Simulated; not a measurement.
All-electron atom: Cr+ in [Ar] 3d5.

All-electron calculation, Dirac Kohn-Sham, LDA (Slater exchange, Perdew-Wang correlation), spin-unpolarised, spherical densities, finite nucleus; open shells are shared between the two j in proportion to 2j + 1; Fermi nuclear charge, rms radius 3.6452 fm. Program: a radial shooting solver on a logarithmic mesh with Libxc functionals.

Energy parts (eV):
| part | energy |
|---|---|
| total | -28523.834 |
| kinetic | 28843.920 |
| electron-nucleus | -68018.628 |
| Hartree | 11913.911 |
| exchange-correlation | -1263.038 |

Orbitals (lengths in bohr, moments of r in powers of bohr; r(90%) holds 90 % of the orbital's charge):
orbital  occ.  eigenvalue (eV)  r(90%)      <r>
1s1/2       2        -5872.673   0.114  0.06367
2s1/2       2        -672.1467   0.456   0.2937
2p1/2       2        -572.7747   0.425   0.2582
2p3/2       4        -564.1469   0.429   0.2611
3s1/2       2         -80.6194    1.36   0.9049
3p1/2       2         -53.1319    1.49   0.9628
3p3/2       4         -52.1105    1.51   0.9722
3d3/2       2         -10.2093    2.53    1.408
3d5/2       3         -10.1285    2.54    1.415

The highest occupied level is 3d5/2 at -10.128 eV. For comparison, the ionisation energy in NIST's Atomic Spectra Database is 16.486 eV (measured). In exact Kohn-Sham theory the highest level is minus the ionisation energy, but local and semilocal functionals leave it too shallow, through self-interaction and a potential that decays too fast; potentials with the right tail come closer. The electron density at the nucleus is 1.136e+04 e/bohr^3. The density falls to 0.001 e/bohr^3 at r = 3.62 bohr.

Beside tabulated values, note that spin-unpolarised runs miss the spin-polarisation part of the exchange energy of open shells.

The run behind this took 0.09 s on one thread of Intel Xeon Platinum 8488C. The host was shared with other jobs.
